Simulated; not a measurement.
Results of a calculation; reference values are marked as such.
Charge is removed step by step from the 6d down level of Lv, starting from [Rn] 5f14 6d(up 5, down 5) 7s2 7p4. Level of theory: scalar-relativistic Kohn-Sham, PBEsol, spin-polarised, spherical densities, point nucleus; open shells are filled with parallel spins first (spin-orbit coupling, left out, can overturn this in heavy ions) (a radial shooting solver on a logarithmic mesh with Libxc functionals).

removed (e),E - E(0) (eV),eigenvalue (eV),E minus straight line (eV)
0,0.000,-26.105,0.000
0.125,3.343,-27.413,-0.600
0.25,6.852,-28.750,-1.035
0.375,10.529,-30.112,-1.301
0.5,14.377,-31.499,-1.395
0.625,18.400,-32.909,-1.315
0.75,22.601,-34.340,-1.058
0.875,26.982,-35.791,-0.620
1,31.545,-37.262,0.000

Removing the whole electron costs 31.545 eV by Delta-SCF, against 26.105 eV from minus the eigenvalue at the starting occupation. Slater's transition state (half an electron removed) gives 31.499 eV. Integrating minus the eigenvalue over the occupation (Janak's theorem) gives 31.560 eV. In this scalar-relativistic scheme the density is built from large components alone, so the theorem holds only approximately. The mean slope of the eigenvalue, de/dn, is 11.2 eV per electron.

Timing: 9 timed runs behind this took 0.56 to 0.58 s of wall time each (median 0.57 s), on one thread (processor not recorded).
